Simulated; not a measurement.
Reactions of `[OH][GeH2][SiH2]S`.

Computed with an electronic-structure code on PBE0-D4/def2-TZVP structures; ΔE is electronic, products minus reactants. CCSD(T)/CBS adds triple-zeta CCSD(T) − MP2 to the extrapolated MP2 energy (def2 sets, frozen cores). This one scheme is used for every species. Functionals use def2-TZVPP. For Br, Ge outer-core shells are correlated without core-valence functions, which leaves a few kJ/mol of doubt a bond. Scalar relativity is left out up to krypton. Each species was taken in one conformer, which may not be the lowest.

| reaction | MP2/CBS(def2) (kJ/mol) | B2PLYP (kJ/mol) | r2SCAN-D4 (kJ/mol) | HF/CBS(def2) (kJ/mol) | CCSD(T)/CBS(def2) (kJ/mol) |
| --- | --- | --- | --- | --- | --- |
| `[OH][GeH2][SiH2]S` + `[F][Ge][Br]` → `[F][GeH2][SiH2]S` + `[OH][Ge][Br]` | -8 | -11 | -10 | -16 | -9 |
| `[OH][GeH2][SiH2]S` + `[NH2][AlH][SiH3]` → `[NH2][AlH][SiH2]S` + `[OH][GeH2][SiH3]` | 8 | 5 | 7 | 1 | 7 |
| `[OH][GeH2][SiH2]S` + `O[Si@H](Cl)C[Si@@H](O)F` → `[OH][GeH2][CH2][SiH](O)Cl` + `O[SiH](F)[SiH2]S` | 34 | 34 | 35 | 40 | 33 |
| `[OH][GeH2][SiH2]S` + `BCCB` → `S[SiH2][GeH3]` + `BCCBO` | -94 | -117 | -103 | -159 | -109 |
| `[OH][GeH2][SiH2]S` + `B[O][GeH3]` → `BO[SiH2]S` + `[OH][GeH2][GeH3]` | -82 | -81 | -79 | -90 | -80 |
| `[OH][GeH2][SiH2]S` + CH₄ → `C[SiH2][GeH2][OH]` + H₂S | 73 | 67 | 70 | 63 | 68 |
| `[OH][GeH2][SiH2]S` + `[CH3][AlH2]` → `[CH3][AlH][SiH2]S` + `[OH][GeH3]` | 16 | 11 | 10 | 3 | 11 |
| `[OH][GeH2][SiH2]S` → `[OH][GeH]([SiH3])[SH]` | -3 | -7 | -5 | -10 | -4 |
| `[OH][GeH2][SiH2]S` + SiH₄ → `[OH][GeH2][SiH2][SiH3]` + H₂S | 62 | 55 | 49 | 59 | 52 |
| `[OH][GeH2][SiH2]S` → `O[SiH2][S][GeH3]` | -119 | -111 | -110 | -126 | -112 |

Largest T1 diagnostic: 0.013, for `B[O][GeH3]`.

Wall-clock times of runs on species here (3 to 13 atoms): PBE0-D4/def2-TZVPP single point (26 runs), 0.25 to 11 s each on 2 to 4 threads, plus one NVIDIA H100 GPU for 2 of the runs; PBE0-D4/def2-TZVP vibrational analysis (17 runs), 1.7 s to 5.6 min each on 2 to 4 threads. They ran on various AMD EPYC, Arm Neoverse and Intel Xeon processors (where recorded). Some hosts and some GPUs were shared, so the times are rough. The program was a development build.
